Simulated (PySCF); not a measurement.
²⁹Si chemical shifts

- coordinates at the PBE0-D3(BJ)/def2-SVP level
- shieldings: GIAO PBE0/pcSseg-1
- run in PySCF 2.14.0 with density-fitted response routines
- one averaged value for each set of equivalent atoms, gas phase, single conformer, relativity neglected

Shieldings were converted by a linear fit to measured shifts: ²⁹Si: δ = 280.74 − 0.836σ (rms 8.9 ppm, 83 shifts, 23.9 ppm with the 6 outliers that the fit left out vs TMS, solution or neat liquid). A few per cent of atoms miss by over 2 rms, more outside the fitted compound classes.

Q: Give the ²⁹Si shifts of `CO[Si](OC)(OC)OC`.

A: 
| compound | environment | δ (ppm) |
| --- | --- | --- |
| CO[Si](OC)(OC)OC | silicon bonded to 4 O | -81.4 |

Q: Match the shifts -19.7, -35.1, -51.4, -82.2 ppm to `COC(=O)[SiH3]`, `CO[SiH2]C=O`, `C=C[SiH](O)O`, `C[SiH2]OC=O`.

A: -19.7: C[SiH2]OC=O (silicon bonded to C, O, 2 H); -35.1: C=C[SiH](O)O (silicon bonded to C, 2 O, H); -51.4: CO[SiH2]C=O (silicon bonded to C, O, 2 H); -82.2: COC(=O)[SiH3] (silicon bonded to C, 3 H).

Time and hardware: 5 timed runs behind this (PBE0/pcSseg-1 NMR shielding; inputs of 11 to 21 atoms) took 11 to 93 s of wall time each (median 13 s), on one thread of Arm Neoverse V2 (where recorded). Some hosts were shared with other jobs, which can slow a run.
